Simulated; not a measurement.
Reactions of C2H5BrSi (`C=C[SiH2]Br`).

Gas-phase electronic energies from the program, PBE0-D4/def2-TZVP geometries. CCSD(T)/CBS adds triple-zeta CCSD(T) − MP2 to the extrapolated MP2 energy (def2 sets, frozen cores). This one scheme is used for every species. Functionals use def2-TZVPP. Elements past krypton have def2 core potentials. For Br, I, Se, Sn outer-core shells are correlated without core-valence functions, which leaves a few kJ/mol of doubt a bond. Scalar relativity is left out up to krypton. Each species was taken in one conformer, which may not be the lowest.

```tsv
reaction	CCSD(T)/CBS(def2) (kcal/mol)
`C=C[SiH2]Br` + `CO[Si](C)(N)O` → `C=C[SiH2]N` + `CO[Si](C)(O)Br`	?
`C=C[SiH2]Br` + H₂Se → `[SeH][SiH2]Br` + ethylene	-13.8
`C=C[SiH2]Br` + HI → `C=C[SiH2]I` + HBr	1.5
`C=C[SiH2]Br` + CH₃OH → `OC[SiH2]Br` + ethylene	?
`C=C[SiH2]Br` + `C=C[SiH2][S][AlH2]` → `C=C[SiH](Br)C=C` + `[AlH2][S][SiH3]`	-0.7
`C=C[SiH2]Br` + `Cl[SiH2]S[SiH](Cl)Cl` → `C=C[SiH2]S[SiH](Cl)Cl` + `Cl[SiH2]Br`	-0.8
`C=C[SiH2]Br` + `[OH][SnH3]` → `C=C[O][SnH3]` + `[SiH3]Br`	13.5
`C=C[SiH2]Br` + `S[Si](Cl)(Cl)Cl` → `C=CS[Si](Cl)(Cl)Cl` + `[SiH3]Br`	?
`C=C[SiH2]Br` + H₂ → `[SiH3]Br` + ethylene	-2.8
`C=C[SiH2]Br` + H₂O → `C=C[SiH2]O` + HBr	2.8
```

(1) Fill in the missing values. (Best estimate.)

Largest T1 diagnostic: 0.015, for `C=C[O][SnH3]`.

Results:

(1) Computed: `C=C[SiH2]Br` + `CO[Si](C)(N)O` → `C=C[SiH2]N` + `CO[Si](C)(O)Br`: +1.2 kcal/mol; `C=C[SiH2]Br` + CH₃OH → `OC[SiH2]Br` + ethylene: +3.8 kcal/mol; `C=C[SiH2]Br` + `S[Si](Cl)(Cl)Cl` → `C=CS[Si](Cl)(Cl)Cl` + `[SiH3]Br`: +11.9 kcal/mol.

Wall-clock times of runs on species here (2 to 15 atoms): PBE0-D4/def2-TZVPP single point (26 runs), 0.05 to 8.5 s each on 2 to 4 threads, plus one NVIDIA H100 GPU for 6 of the runs; PBE0-D4/def2-TZVP vibrational analysis (19 runs), 0.15 s to 5.3 min each on 2 to 4 threads, plus one NVIDIA H100 GPU for one of the runs. They ran on various AMD EPYC, Arm Neoverse and Intel Xeon processors (where recorded). Some hosts and some GPUs were shared with other jobs. The program was a development build.
